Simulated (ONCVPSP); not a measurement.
LDA (Perdew-Zunger) ONCV dataset for manganese (Mn), scalar-relativistic all-electron reference.

```json
{
  "Element": "manganese (Mn)",
  "Generator": "ONCVPSP 4.0.1",
  "Type": "optimised norm-conserving Vanderbilt (ONCV)",
  "Functional": "LDA (Perdew-Zunger)",
  "Relativity": "scalar-relativistic",
  "Frozen core": "[Ar]",
  "Valence charge": "7",
  "Reference configuration": "3d5 4s1 (charge +1)",
  "Partial waves": "4s: rc 1.75 bohr, ncon 4, nbas 9, qcut 4.5 1/bohr, 1 projector; p scattering state at 0.4 Ha: rc 1.80 bohr, ncon 4, nbas 7, qcut 3.6 1/bohr, 2 projectors, debl 0.4 Ha; 3d: rc 1.85 bohr, ncon 4, nbas 9, qcut 9 1/bohr, 3 projectors, debl 3.8 Ha",
  "Local potential": "polynomial inside 1.15 bohr (lpopt 5, dvloc0 0 Ha)",
  "Core correction": "none"
}
```

Task: Does this generation succeed?

Result: No. ONCVPSP 4.0.1 stopped with "optimize: ERROR ps0norm > uunorm, code will stop": the continuity conditions at rc already need more norm inside rc than the all-electron wave has, so norm conservation cannot be met. It happened in the s channel.

Cost: the ONCVPSP run behind this lasted 0.34 s of wall time on one thread (processor not recorded).
